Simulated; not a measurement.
Gas-phase electronic energies from the program, PBE0-D4/def2-TZVP geometries. CCSD(T)/CBS adds triple-zeta CCSD(T) − MP2 to the extrapolated MP2 energy (def2 sets, frozen cores). This one scheme is used for every species. DFT in def2-TZVPP. For Ge outer-core shells are correlated without core-valence functions, which leaves a few kJ/mol of doubt a bond. Scalar relativity is left out up to krypton. Each species was taken in one conformer, which may not be the lowest.

`C[SiH2][GeH2][F]` + H₂ → `[F][GeH2][SiH3]` + CH₄  (hydrogenolysis of the Si–C bond)

```csv
level,ΔE (kJ/mol)
PBE0-D4,-26.0
SCS-MP2/def2-TZVPP,-28.4
CCSD/def2-TZVPP,-32.1
MP2/def2-QZVPP,-20.8
```

Problem. What does CCSD(T)/CBS give? (An estimate is asked.)

Solution. Computed: -25.3 kJ/mol. The listed levels differ from it by -0.7, -3.1, -6.8, 4.5 kJ/mol.

Largest T1 diagnostic among the species: 0.012.

At CCSD(T), def2-SVP lies −15.0 kJ/mol from the extrapolated value and def2-TZVPP −2.8 kJ/mol. From BLYP to BHLYP (50 % exact exchange), in def2-TZVPP and without D4, ΔE moves by −3.1 kJ/mol. In def2-TZVPP, CCSD(T) changes the Hartree–Fock value by +21.0 kJ/mol (the triples alone add +3.9 kJ/mol) and MP2 changes it by +26.7 kJ/mol.

CCSD(T)/CBS has its own doubt, a few kJ/mol and more with outer-core shells, so smaller differences from it don't rank the levels.

Wall-clock times of runs on species here (2 to 11 atoms): PBE0-D4/def2-TZVPP single point (4 runs), 0.05 to 2.8 s each; PBE0-D4/def2-TZVP vibrational analysis (4 runs), 0.15 s to 2.4 min each. They ran on 2 to 4 threads of AMD EPYC 7R13 or Arm Neoverse V2 (where recorded). Some hosts were shared, and the program was a development build.
